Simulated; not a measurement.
A set of 12 reactions (redistribution), with CCSD(T)/CBS values in kJ/mol:

```tsv
reaction	ΔE
`CN[SiH2]O` + `[SiH3]B[SiH3]` → `O[SiH2][SiH3]` + `CNB[SiH3]`	-100.5
`[F][Ge]([F])([F])[SH]` + `N[SiH](S)Cl` → `[F][Ge]([F])([SH])[SH]` + `N[SiH](F)Cl`	-77.9
`NC([SiH3])[SiH2]O` + `[SiH3]C(Cl)Cl` → `NC([SiH3])[SiH2]Cl` + `OC([SiH3])Cl`	0.9
`O[Si]1(Cl)CO1` + `F[SiH](Cl)O[SiH3]` → `O[Si]1(O[SiH3])CO1` + `F[SiH](Cl)Cl`	6.2
`BN1B[SiH2]1` + `C[CH2][GeH3]` → `B[CH2][GeH3]` + `CN1B[SiH2]1`	77.3
`NB(N)Cl` + `O[SiH](O)[O][GeH3]` → `NB(Cl)[O][GeH3]` + `N[SiH](O)O`	40.1
`N[SiH](F)[O][SnH3]` + `N[SiH2]C[SiH2]Cl` → `N[SiH2]C[SiH](N)F` + `Cl[SiH2][O][SnH3]`	-0.1
`[NH2][Sn][Cl]` + `C[S][Zn][F]` → `C[S][Sn][NH2]` + `[F][Zn][Cl]`	1.7
`[F][Ge]([F])([F])[SH]` + `C=CC[SiH2]F` → `C=[CH][Ge]([F])([F])[F]` + `F[SiH2]CS`	59.9
`[AlH2][BH][Al]([Cl])[Br]` + `C[CH2][GeH3]` → `C[CH2][Al]([Cl])[Br]` + `[AlH2][BH][GeH3]`	-14.5
`[CH3][In]([OH])[OH]` + `C[B]([GaH2])CO` → `[CH3][In]([OH])[GaH2]` + `CB(O)CO`	-153.3
`CC1=CC(C)=[O+][B-](Cl)(Cl)O1` + `[SH][Sn][Cl]` → `SB(Cl)Cl` + `CC1=CC(C)=[O+][Sn-]([Cl])[O]1`	35.4
```

Calculated with an electronic-structure code (gas phase, PBE0-D4/def2-TZVP geometries, no zero-point term in ΔE). CCSD(T)/CBS adds triple-zeta CCSD(T) − MP2 to the extrapolated MP2 energy (def2 sets, frozen cores). This one scheme is used for every species. Functionals use def2-TZVPP. B3LYP here is the variant with VWN-RPA as its local correlation; programs differ in this. Elements past krypton have def2 core potentials. For Br, Ga, Ge, In, Sn outer-core shells are correlated without core-valence functions, which leaves a few kJ/mol of doubt a bond. Scalar relativity is left out up to krypton. Each species was taken in one conformer, which may not be the lowest. Close contacts that the SMILES don't draw, and that count in the energies: O···Ga 2.33 Å in `C[B]([GaH2])CO`.

Question: Give the mean, mean absolute and largest difference (level minus CCSD(T)/CBS, kJ/mol) for: r2SCAN-D4, PBE0-D4, ωB97M-V, PBE, PBE0, B3LYP, HF/def2-TZVPP, SCS-MP2/def2-TZVPP, CCSD(T)/def2-TZVPP, HF/def2-QZVPP, SCS-MP2/def2-QZVPP, HF/CBS(def2), MP2/CBS(def2), CCSD/CBS(def2). (Estimate.)

Answer: the program gave:
| level | mean | mean absolute | largest |
| --- | --- | --- | --- |
| r2SCAN-D4 | -0.4 | 4.6 | 9.4 |
| PBE0-D4 | -1.1 | 5.9 | -12.7 |
| ωB97M-V | -0.2 | 3.5 | -9.7 |
| PBE | -1.7 | 6.9 | -16.8 |
| PBE0 | -0.8 | 6.3 | -15.4 |
| B3LYP | -0.9 | 4.9 | -19.2 |
| HF/def2-TZVPP | 1.9 | 7.9 | -27.4 |
| SCS-MP2/def2-TZVPP | 0.9 | 1.9 | -5.1 |
| CCSD(T)/def2-TZVPP | 0.0 | 1.9 | -4.9 |
| HF/def2-QZVPP | 2.0 | 7.7 | -27.4 |
| SCS-MP2/def2-QZVPP | 1.0 | 1.9 | 3.6 |
| HF/CBS(def2) | 2.0 | 7.7 | -27.5 |
| MP2/CBS(def2) | 0.7 | 1.5 | 3.8 |
| CCSD/CBS(def2) | 0.5 | 1.5 | -4.2 |

The largest T1 diagnostic in the set is 0.017, for `CC1=CC(C)=[O+][Sn-]([Cl])[O]1` (customary mark 0.02).

CCSD(T)/CBS is a level of theory with its own doubt, and the functionals carry their triple-zeta basis error, so these figures describe this set and don't rank the functionals.

Wall-clock times of runs on species here (3 to 17 atoms): PBE0-D4/def2-TZVPP single point (46 runs), 1 to 12 s each on 2 to 5 threads, plus one NVIDIA H100 GPU for 5 of the runs; B97M-V/def2-TZVPP single point (37 runs), 2.5 to 20 s each on 2 to 5 threads, plus one NVIDIA H100 GPU for 3 of the runs; wB97M-V/def2-TZVPP single point (46 runs), 3.2 to 25 s each on 2 to 5 threads, plus one NVIDIA H100 GPU for 5 of the runs; CCSD(T)/def2-QZVPP single point (2 runs), 16 to 23 s each on one NVIDIA H100 GPU, with 2 threads; PBE0-D4/def2-TZVP relaxation (46 runs), 4.8 s to 1.8 min each on 2 to 5 threads, plus one NVIDIA H100 GPU for 9 of the runs; PBE0-D4/def2-TZVP vibrational analysis (35 runs), 14 s to 5.9 min each on 2 to 4 threads, plus one NVIDIA H100 GPU for 3 of the runs. They ran on various AMD EPYC, Arm Neoverse and Intel Xeon processors (where recorded). Some hosts and some GPUs were shared with other jobs. The program was a development build.
